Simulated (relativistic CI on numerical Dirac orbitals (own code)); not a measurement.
Level scheme of Am⁵⁺

Calculated at this level of theory: Dirac-Coulomb-Breit CI, separate exchange-only KLI orbitals for each configuration, model QED (radiative potential, 1s self-energy scaled to tabulated hydrogen-like ionisation energies), valence Slater integrals scaled by 0.85, P86 correlation energy added to each configuration (own radial code, finite nucleus).

Configuration list (outside the closed core [Rn]): 5f4, 5f2 6d2, 5f3 6d, 5f3 7s, 5f3 5g, 5f3 7p, 5f3 7d, 5f3 6f, 5f2 7s2, 5f2 7p2. Levels of other configurations are missing.

The lowest level is 5f4 5I_4, with 80 % of that term; Hund's rules for 5f4 give 5I with J = 4, in agreement.

```
No.  Configuration  Term   J  E (cm⁻¹)   %  Landé g
  1            5f4    5I   4       0.0  80    0.645
  2            5f4    5I   5    5691.2  90    0.912
  3            5f4    5I   6   10496.8  86    1.054
  4            5f4    5F   2   12696.6  35    0.954
  5            5f4    5I   7   14285.9  69    1.125
  6            5f4    5F   1   15118.6  78    0.126
  7            5f4    3G   4   15910.9  28    1.020
  8            5f4    5I   8   17362.7  49    1.159
  9            5f4    5F   3   17829.8  63    1.134
 10            5f4    5G   2   19145.6  57    0.570
 11            5f4    5S   2   19801.5  57    1.679
 12            5f4    5G   3   20111.0  54    0.940
 13            5f4    3K   6   21226.8  82    0.890
 14            5f4    3G   5   22739.5  31    1.207
 15            5f4    3L   7   22873.4  52    0.979
 16            5f4    5F   4   23689.4  68    1.229
 17            5f4    3M   8   24863.2  39    1.033
 18            5f4    5G   4   27427.2  65    1.046
 19            5f4    5F   2   27867.3  29    1.143
 20            5f4    3G   3   28162.5  53    0.884
 21            5f4    5F   5   28629.1  51    1.263
 22            5f4    3P   1   30023.0  57    1.018
 23            5f4    3P   0   30328.6  49         
 24            5f4    3F   2   30705.0  36    1.076
 25            5f4    3I   5   31896.0  54    0.984
 26            5f4    3L   8   32048.3  63    1.004
 27            5f4    3H   5   32330.1  45    1.093
 28            5f4    3D   3   32491.2  49    1.257
 29            5f4    3F   4   32545.3  53    1.199
 30            5f4    3M   9   32567.1  61    1.050
 31            5f4    5G   6   32789.7  54    1.235
 32            5f4    3P   0   33171.9  76         
 33            5f4    3K   7   33197.2  52    0.978
 34            5f4    5D   1   34268.7  82    1.496
 35            5f4    3F   2   34751.0  52    0.714
 36            5f4    3M   8   34863.1  36    1.043
 37            5f4    3I   6   35159.0  45    1.113
 38            5f4    3G   4   36199.4  26    1.059
 39            5f4    5D   2   37614.9  79    1.462
 40            5f4    3I   7   37666.1  66    1.095
 41            5f4    3G   4   37669.4  47    1.094
 42            5f4    3H   6   38121.6  48    1.123
 43            5f4    3M  10   39204.3  85    1.085
 44            5f4    5D   3   39742.2  32    1.263
 45            5f4    3D   1   40754.2  53    0.856
```

Energies count from the lowest computed level.

The mean weight of the leading LS term, summed over parents, in these 45 levels is 56 %, and that of the leading jj configuration (from the same eigenvectors) 67 %, so jj coupling describes them better and the LS labels are nominal.

At this charge configurations can still be misplaced by up to about 7 % of their energy. Levels and lines within the n = 5 or 6 shells can be off by up to 10 % or somewhat more, and those that change n by about 2 %, since core polarisation is missing.

LS names give the leading component of a level, which can be under half, so a name can repeat, a term be missing and a line seem to break the LS rules.

The calculation behind this took 3.8 s of wall time on one thread (processor not recorded).
